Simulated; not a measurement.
Species: the berkelium ion Bk2+. Configuration: [Hg] 5f9 6p5 6f1 (not the ground configuration).

Method: Dirac Kohn-Sham, AM05, spin-unpolarised, spherical densities, finite nucleus; open shells fill j = l - 1/2 first; Fermi nuclear charge, rms radius 5.82 fm (estimated from 0.836 A^(1/3) + 0.57 fm); computed with a radial shooting solver on a logarithmic mesh with Libxc functionals.

Energy parts (eV):
total: -875727.08
kinetic: 1103845.94
electron-nucleus: -2288055.40
Hartree: 322443.53
exchange-correlation: -13961.15

Orbitals (lengths in bohr, moments of r in powers of bohr):
| orbital | occ. | eigenvalue (eV) | <r> |
|---|---|---|---|
| 1s1/2 | 2 | -131631.3 | 0.01261 |
| 2s1/2 | 2 | -25110.17 | 0.05205 |
| 2p1/2 | 2 | -24295.15 | 0.04178 |
| 2p3/2 | 4 | -19304.84 | 0.05271 |
| 3s1/2 | 2 | -6459.364 | 0.1359 |
| 3p1/2 | 2 | -6079.472 | 0.1271 |
| 3p3/2 | 4 | -4913.844 | 0.1467 |
| 3d3/2 | 4 | -4309.533 | 0.1261 |
| 3d5/2 | 6 | -4080.264 | 0.1318 |
| 4s1/2 | 2 | -1709.229 | 0.2938 |
| 4p1/2 | 2 | -1533.751 | 0.2910 |
| 4p3/2 | 4 | -1221.560 | 0.3290 |
| 4d3/2 | 4 | -941.9781 | 0.3235 |
| 4d5/2 | 6 | -885.6388 | 0.3346 |
| 4f5/2 | 6 | -516.9959 | 0.3190 |
| 4f7/2 | 8 | -501.6645 | 0.3243 |
| 5s1/2 | 2 | -403.5091 | 0.6020 |
| 5p1/2 | 2 | -332.2591 | 0.6218 |
| 5p3/2 | 4 | -253.4262 | 0.7026 |
| 5d3/2 | 4 | -148.7558 | 0.7748 |
| 5d5/2 | 6 | -137.0457 | 0.8030 |
| 6s1/2 | 2 | -75.3355 | 1.325 |
| 6p1/2 | 2 | -54.2287 | 1.469 |
| 6p3/2 | 3 | -41.5068 | 1.707 |
| 5f5/2 | 6 | -25.3019 | 1.176 |
| 5f7/2 | 3 | -23.7938 | 1.212 |
| 7s1/2 | 0 | -18.5377 | 3.177 |
| 6d3/2 | 0 | -18.4569 | 2.392 |
| 6d5/2 | 0 | -17.4842 | 2.500 |
| 6f5/2 | 1 | -6.1625 | 5.949 |
| 6f7/2 | 0 | -6.1314 | 5.992 |

The highest occupied level is 6f5/2 at -6.163 eV. The configuration is held as typed, so some empty levels lie below it. Summed over all electrons, <r^2> = 88.65 bohr^2, which gives a Langevin (diamagnetic) susceptibility term of -70.2 x 10^-6 cm^3/mol.

The run behind this needed 0.31 s on one thread (processor not recorded).
